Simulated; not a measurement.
Neutral actinium, configuration [Rn] 6d1 7s2.

All-electron calculation, scalar-relativistic Kohn-Sham, Slater X-alpha with alpha = 0.667, spin-unpolarised, spherical densities, point nucleus. Program: a radial shooting solver on a logarithmic mesh with Libxc functionals.

Energy parts (eV):
| part | energy |
|---|---|
| total | -698833.17 |
| kinetic | 812012.15 |
| electron-nucleus | -1761408.16 |
| Hartree | 262061.75 |
| exchange | -11498.91 |

Orbitals (lengths in bohr, moments of r in powers of bohr; r(90%) holds 90 % of the orbital's charge):
| orbital | occ. | eigenvalue (eV) | r(90%) |
|---|---|---|---|
| 1s | 2 | -107041.5 | 0.0264 |
| 2s | 2 | -19760.14 | 0.0939 |
| 2p | 6 | -16591.84 | 0.0910 |
| 3s | 2 | -4925.777 | 0.228 |
| 3p | 6 | -4039.060 | 0.238 |
| 3d | 10 | -3231.177 | 0.223 |
| 4s | 2 | -1221.748 | 0.483 |
| 4p | 6 | -931.8291 | 0.524 |
| 4d | 10 | -627.2564 | 0.559 |
| 4f | 14 | -299.3360 | 0.591 |
| 5s | 2 | -261.3717 | 1.01 |
| 5p | 6 | -173.6448 | 1.15 |
| 5d | 10 | -78.7857 | 1.41 |
| 6s | 2 | -39.6399 | 2.27 |
| 6p | 6 | -19.1389 | 2.87 |
| 7s | 2 | -3.2808 | 6.48 |
| 6d | 1 | -1.4843 | 5.91 |

The highest occupied level is 6d at -1.484 eV. Summed over all electrons, <r^2> = 114.5 bohr^2, which gives a Langevin (diamagnetic) susceptibility term of -90.7 x 10^-6 cm^3/mol. The density falls to 0.001 e/bohr^3 at r = 5.57 bohr. For comparison, the ionisation energy in NIST's Atomic Spectra Database is 5.380 eV (measured). In exact Kohn-Sham theory the highest level is minus the ionisation energy, but local and semilocal functionals leave it too shallow, through self-interaction and a potential that decays too fast; potentials with the right tail come closer.

Beside tabulated values, note that spin-unpolarised runs miss the spin-polarisation part of the exchange energy of open shells, and scalar-relativistic runs lack spin-orbit coupling.

The calculation behind this took 0.22 s of wall time on one thread (processor not recorded).
